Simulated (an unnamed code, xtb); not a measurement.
One start relaxed at several levels (xtb for GFN2-xTB, else the unnamed code in def2-TZVP; the unnamed code runs restricted): C2H9NSi2, drawn as CN1[SiH2][C@H]1[SiH3].

```xyz
14

C     -0.8716    -0.0788    -0.6247
Si    -1.3375     0.0264     1.1437
N     -0.3989    -1.2167     0.1411
C      1.0308    -1.2149     0.4895
Si     0.3108     1.2997    -1.1714
H     -1.7113    -0.3452    -1.2987
H     -2.6501    -0.5241     1.5115
H     -0.4512     0.7796     2.0452
H      1.6374    -1.3706    -0.4278
H      1.2295    -2.0698     1.1681
H      1.3797    -0.2950     1.0062
H     -0.4765     2.3945    -1.7569
H      1.2337     0.7742    -2.1879
H      1.0753     1.8409    -0.0377
```
Charge 0, spin multiplicity 1.

Bonds are judged by distance (1.2 times the sum of covalent radii, 1.32 for bridging hydrogen, 1.5 where pieces are held stiffly; atoms across a flat four-ring of two O, N, S or halogen bridges, and doubly bridged s-block atoms, are not joined).

```tsv
level	first stationary point	lowering from it (kcal/mol)	final structure	point group	C–N bonds (Å)	C–Si bonds (Å)	N–Si bonds (Å)	lowest mode (cm⁻¹)	rough cost (core-s, shared machine)
GFN2-xTB	minimum	0.0	same bonds	C1	1.430 to 1.486	1.883	1.714	118	-
PBE	minimum	0.0	same bonds	C1	1.451 to 1.505	1.859 to 1.884	1.727	125	400
PBE0	minimum	0.0	same bonds	C1	?	?	?	?	800
```

Q: Estimate the withheld PBE0 entries.

A: 
- PBE0, C–N bonds (Å): 1.438 to 1.493
- PBE0, C–Si bonds (Å): 1.843 to 1.871
- PBE0, N–Si bonds (Å): 1.704
- PBE0, lowest mode (cm⁻¹): 124

GFN2-xTB: Another start of this set ends 8.38 kcal/mol lower at this level (C[SiH2]/C=N/[SiH3]; C1).
PBE: Another start of this set ends 38.6 kcal/mol lower at this level (CC[Si@H]1N[SiH2]1; C1).
PBE0: Another start of this set ends 39.7 kcal/mol lower at this level (CC[Si@H]1N[SiH2]1; C1).
